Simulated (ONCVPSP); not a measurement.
**Pseudopotential generation for Pt (Z = 78): ONCV, PBEsol, scalar-relativistic.**

- Element: Pt (Z = 78)
- Generator: ONCVPSP 4.0.1
- Type: optimised norm-conserving Vanderbilt (ONCV)
- Functional: PBEsol
- Relativity: scalar-relativistic
- Frozen core: [Kr] 4d10 4f14 5s2
- Valence charge: 16
- Reference configuration: 5p6 5d10
- Partial waves: s scattering state at 0.31 Ha: rc 1.40 bohr, ncon 4, nbas 8, qcut 5.8 1/bohr, 1 projector; 5p: rc 1.45 bohr, ncon 4, nbas 8, qcut 8.7 1/bohr, 2 projectors, debl 1.2 Ha; 5d: rc 1.60 bohr, ncon 3, nbas 7, qcut 5.5 1/bohr, 2 projectors, debl 0.5 Ha
- Local potential: polynomial inside 1.25 bohr (lpopt 5, dvloc0 3 Ha)
- Core correction: Teter function, fcfact 2, rcfact 1.15

Q: Is a potential produced?

A: No. ONCVPSP 4.0.1 stopped with "optimize: ERROR ps0norm > uunorm, code will stop": the continuity conditions at rc already need more norm inside rc than the all-electron wave has, so norm conservation cannot be met. It happened in the s channel.

Timing: the ONCVPSP run behind this lasted 0.36 s of wall time on one thread (processor not recorded).
